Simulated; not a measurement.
All-electron atom: Np4+ in [Rn] 5f1 7p2 (not the ground configuration). All-electron calculation, scalar-relativistic Kohn-Sham, r2SCAN, spin-polarised, spherical densities, finite nucleus; open shells are filled with parallel spins first (spin-orbit coupling, left out, can overturn this in heavy ions); meta-GGA in the generalised Kohn-Sham scheme; Fermi nuclear charge, rms radius 5.7436 fm. Program: a radial shooting solver on a logarithmic mesh with Libxc functionals.

Normalised radial functions P(r) = r R(r), r in bohr:

```
   r/bohr * 5d down, o 5f up (the largest magnitude, 1.25, reaches the edge; | marks zero, & curves that meet)
 0.001873                             &
 0.002198                             &
 0.002579                             &
 0.003002                             &
 0.003523                             &
 0.004102                             &
 0.004814                             &
 0.005604                             &
 0.006576                             &
 0.007656                             &
 0.008984                             &
  0.01054                             &
  0.01227                             &
   0.0144                             o*
  0.01677                             o*
  0.01968                             o*
  0.02291                             o *
  0.02688                             o *
  0.03129                             o  *
  0.03672                             o    *
   0.0431                             o     *
  0.05017                             |o     *
  0.05888                             |o       *
  0.06854                             | o       *
  0.08043                             |  o       *
  0.09364                             |   o      *
   0.1099                             |    o   *
   0.1279                             |     &
   0.1501                             |*      o
   0.1762                        *    |         o
   0.2051                   *         |          o
   0.2407               *             |          o
   0.2802              *              |         o
   0.3288                 *           |      o
   0.3828                        *    |  o
   0.4492                           o |   *
   0.5229                     o       |             *
   0.6137                o            |                      *
   0.7201           o                 |                          *
   0.8383        o                    |                          *
   0.9838       o                     |                      *
    1.145        o                    |                 *
    1.344           o                 |           *
    1.565              o              |      *
    1.836                  o          |  *
    2.138                      o      |*
    2.508                         o   |*
    2.944                           o *
    3.427                            o*
    4.022                             &
    4.682                             &
    5.494                             &
    6.396                             &
    7.506                             &
    8.738                             &
    10.25                             &
```

5d down: eigenvalue -163.02 eV, 2 radial nodes at r = 0.154, 0.419 bohr, <r> = 0.850 bohr, 90 % of the charge inside 1.23 bohr. 5f up: eigenvalue -56.715 eV, 1 radial node at r = 0.426 bohr, <r> = 1.18 bohr, 90 % of the charge inside 1.81 bohr.

The run behind this took 0.29 s of wall time on one thread of Arm Neoverse V2. The host was shared with other jobs.
